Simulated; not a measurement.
Reading a saddle point

A first-order saddle point of BNH$_{2}$ClF, closed shell, PBE0-D4/def2-TZVP, with one imaginary mode of 768i cm⁻¹:

```xyz
6
angstrom
B 0.6714 -0.3435 -0.0658
Cl -0.1179 1.9671 0.5243
N -0.5817 -0.6318 -0.1929
H -0.8200 0.7545 0.1704
F 1.9479 -0.2905 -0.0010
H -1.0998 -1.4557 -0.4349
```

Basis: def2-TZVPP and def2-QZVPP; cores frozen in the correlated methods. Extrapolation: Hartree–Fock as exp(−7.88 √X), correlation as X^−2.97.

(1) Which contacts change along the imaginary mode, and what lies on either side? (Judge from chemistry; the calculation decides.)

(2) Which side is lower, and how far does the saddle lie above each? (Judge from chemistry; the value comes from the calculation.)

No T1 diagnostic of these runs exceeds 0.015.

Results:

(1) By the calculation: The step is BNH₂ClF ([NH2][B]([F])[Cl]) → BNHF ([NH][B][F]) + HCl, with the molecules in contact on both sides. Shortening one way: Cl2–H4; lengthening the same way: B1–Cl2, N3–H4.
```csv
pair,one side (Å),saddle (Å),other side (Å)
Cl2–H4,2.92,1.45,1.30
B1–Cl2,1.77,2.51,3.79
N3–H4,1.00,1.45,1.93
```

(2) By the calculation: The side with B1–Cl2, N3–H4 short is lower by 264.2 kJ/mol; the saddle lies 314.8 kJ/mol above it and 50.6 kJ/mol above the other (CCSD(T) at an estimated basis limit (MP2 extrapolated from triple and quadruple zeta, plus CCSD(T) − MP2 in triple zeta); electronic energies).

Labels in which every atom is bracketed show which atoms are joined, not bond orders.

For scale, one of the runs: CCSD(T)/def2-TZVPP, 163 basis functions, launched by `dft run in.yaml --threads 2 --pin off --events-out ev --progress --plain --max-ram 4352MiB`. The run took 25 s on 2 CPU threads of an Arm Neoverse V2 (shared host), with 1.3 GiB of host memory at its peak.
